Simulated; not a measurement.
Species: AsH, net charge 0, triplet state. 
Structure (B3LYP-D3(BJ)/def2-TZVP minimum search):
SMILES: [AsH]
```xyz
2

As     0.0000     0.0000    -0.0452
H      0.0000     0.0000     1.4904
```
Charge 0, spin multiplicity 3.

Basis-set convergence of Hartree-Fock and CCSD correlation energies (hartree) with the program. Correlated levels leave the core frozen; radicals and triplets are spin-unrestricted; no spin-orbit term is included. The frozen core is the preceding noble-gas configuration, with the filled d and f shells of earlier blocks. Non-relativistic.

```
basis        functions        E(HF)  E(corr, CCSD)
-----------  ---------  -----------  -------------
def2-SVPD           46  -2234.48610       -0.09945
def2-TZVPPD         71  -2234.76465       -0.11722
def2-QZVPPD        128  -2234.80960       -0.12282
```

Q: Extrapolate the correlation energy of the two largest sets (X = 3 and 4) as X^-3.

A: E(corr) = (64·(-0.12282) - 27·(-0.11722))/37 = -0.1269 Eh, an estimate of the basis-set limit. The largest set recovers 96.8 % of it.
